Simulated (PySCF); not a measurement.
Al(F)3(NH3) (AlF3H3N), SMILES N.[F][Al]([F])[F] (of its parts, which are bonded in the computed structure), neutral, multiplicity 1. Atoms are numbered in the order given.

```xyz
8

Al     0.0000     0.0000     0.2617
F      1.4234     0.8218     0.5618
F      0.0000    -1.6436     0.5618
F     -1.4234     0.8218     0.5618
N      0.0000     0.0000    -1.7489
H     -0.8295     0.4789    -2.1095
H      0.0000    -0.9579    -2.1095
H      0.8295     0.4789    -2.1095
```
Charge 0, spin multiplicity 1.

Geometry optimised at B3LYP-D3(BJ)/def2-SVP.

These are B3LYP/def2-TZVP in PySCF values and carry that method's errors.

Symmetry labels are those of the subgroup Cs that the program uses (full group C3v).

Computed valence orbital energies around the gap with their symmetry:
```csv
orbital,symmetry,energy (eV)
HOMO−7,A",-11.55
HOMO−6,A',-11.55
HOMO−5,A',-10.70
HOMO−4,A",-10.70
HOMO−3,A",-10.43
HOMO−2,A',-10.43
HOMO−1,A',-10.41
HOMO,A",-10.03
LUMO,A',-0.92
LUMO+1,A',1.05
LUMO+2,A",1.27
LUMO+3,A',1.27
```
